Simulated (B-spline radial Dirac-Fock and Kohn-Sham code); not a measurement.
X-ray scattering factor of Ra⁵⁶⁺

System: the Ra⁵⁶⁺ ion, configuration 1s2 2s2 2p6 3s2 3p6 3d10 4s2 4p2.

Level of theory: Dirac-Fock densities; a radial finite-basis atomic code. f₀ is the Fourier transform of the spherical electron density, S the Waller-Hartree incoherent function, and s = sin θ/λ.

| s (Å⁻¹) | f₀ | S |
| --- | --- | --- |
| 0 | 32.000 | 0.000 |
| 0.05 | 31.983 | 0.018 |
| 0.1 | 31.931 | 0.074 |
| 0.15 | 31.846 | 0.165 |
| 0.2 | 31.727 | 0.291 |
| 0.25 | 31.576 | 0.450 |
| 0.3 | 31.392 | 0.642 |
| 0.35 | 31.179 | 0.862 |
| 0.4 | 30.935 | 1.110 |
| 0.45 | 30.664 | 1.383 |
| 0.5 | 30.366 | 1.677 |
| 0.6 | 29.698 | 2.320 |
| 0.7 | 28.945 | 3.018 |
| 0.8 | 28.123 | 3.749 |
| 0.9 | 27.247 | 4.497 |
| 1 | 26.332 | 5.246 |
| 1.1 | 25.392 | 5.986 |
| 1.2 | 24.441 | 6.711 |
| 1.4 | 22.548 | 8.097 |
| 1.6 | 20.724 | 9.395 |
| 1.8 | 19.011 | 10.611 |
| 2 | 17.430 | 11.756 |
| 2.5 | 14.044 | 14.335 |
| 3 | 11.358 | 16.551 |
| 3.5 | 9.259 | 18.471 |
| 4 | 7.685 | 20.153 |
| 5 | 5.799 | 22.886 |
| 6 | 4.874 | 24.891 |

f₀ starts at the number of electrons, 32, and has fallen to half at s ≈ 2.21 Å⁻¹. The sum of ⟨r²⟩ over the electrons is 0.9330 bohr².

Values without a named source are computed, but for edge energies of neutral atoms, which are taken from tables.
